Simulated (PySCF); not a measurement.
## Spin states and ions at one geometry of [Th(MeCOO)2]2+

PySCF 2.14.0, RKS B3LYP, Th Stuttgart RSC 1997 with ECP60, O def2-SVP, C def2-SVP, H def2-SVP; non-relativistic Hamiltonian with scalar-relativistic core potentials where named; density fitting; no spin-orbit coupling; singlets restricted, open shells unrestricted. The geometry is relaxed for charge +2, singlet, vacuum:

```xyz
15

Th    0.0026    0.0000    0.0000
O     0.7644    0.7611    1.9881
O    -0.7714   -0.7851    1.9855
C    -0.0085   -0.0127    2.7043
C     0.0004   -0.0128    4.1692
H    -0.8418   -0.5882    4.5747
H     0.9571   -0.4664    4.5002
H     0.0162    1.0264    4.5412
O     0.7644   -0.7611   -1.9881
O    -0.7714    0.7851   -1.9855
C    -0.0085    0.0127   -2.7043
C     0.0004    0.0128   -4.1692
H    -0.8418    0.5882   -4.5747
H     0.9571    0.4664   -4.5002
H     0.0162   -1.0264   -4.5412
```

Energies count from the relaxed state; an electron taken off or put on is at rest in vacuum. Charges and spins are Mulliken's.

```
                     state  energy (eV)  spin squared  charge on Th1 (e)  spin on Th1 (e)  dipole about the centre of mass (D)
charge +2, singlet, vacuum         0.00          0.00               1.74             0.00                                 0.33
charge +3, doublet, vacuum        19.72          0.76               1.98             0.00                                 0.39
charge +1, doublet, vacuum       -10.29          0.75               1.10             0.98                                 0.25
```

**Question.** What does the state charge +2, triplet, vacuum give?

**Answer.** energy (eV) 4.53, spin squared 2.00, charge on Th1 (e) 1.39, spin on Th1 (e) 1.01, dipole about the centre of mass (D) 0.31.

With an electron taken off (doublet) the charges change, summed by element, by Th +0.24 e, O +0.37 e, C +0.05 e, H +0.34 e. The vertical ionisation energy is 19.72 eV, against −ε(HOMO) = 17.78 eV of the relaxed state. The level lies 1.9 eV too high, as is usual for semilocal functionals and global hybrids, which keep a self-interaction error.

With an electron put on (doublet) the charges change, summed by element, by Th -0.64 e, O -0.09 e, C -0.05 e, H -0.21 e. The vertical electron affinity is 10.29 eV, against −ε(LUMO) = 12.14 eV of the relaxed state.

Open shells may have lower solutions than those found.

No frequency check is given that shows the relaxed geometry to be a minimum, and it was reached by following one of several unstable modes of a saddle point.

Cost: 5 timed runs behind this (inputs of 15 atoms) needed 55 s to 1.7 min of wall time each (median 87 s), on 4 threads of Arm Neoverse V1. The hosts were shared, so the times are rough.
